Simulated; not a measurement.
Results of a calculation; reference values are marked as such.
Question: Coulomb parameter of the 4f shell of the terbium ion Tb3+ in the model configuration [Xe] 4f7 6p1, as a second difference U = [E(n + 1) + E(n - 1) - 2 E(n)] / (1)^2 with all orbitals relaxed. "Bare": the charge of the atom changes with n. "Screened": the 6p shell takes up the change at fixed total charge, which measures U(4f,4f) + U(6p,6p) - 2 U(4f,6p). Code: a radial shooting solver on a logarithmic mesh with Libxc functionals. Model: scalar-relativistic Kohn-Sham, SCAN, spin-unpolarised, spherical densities, finite nucleus; meta-GGA in the generalised Kohn-Sham scheme; Fermi nuclear charge, rms radius 5.06 fm. Estimate both.

Answer: U(bare) = 20.260 eV, U(screened by 6p) = 9.539 eV, against the Slater integral F0(4f,4f) = 32.133 eV with frozen orbitals.

Time and hardware: 5 timed runs behind this took 0.15 to 0.17 s of wall time each (median 0.17 s), on one thread (processor not recorded).
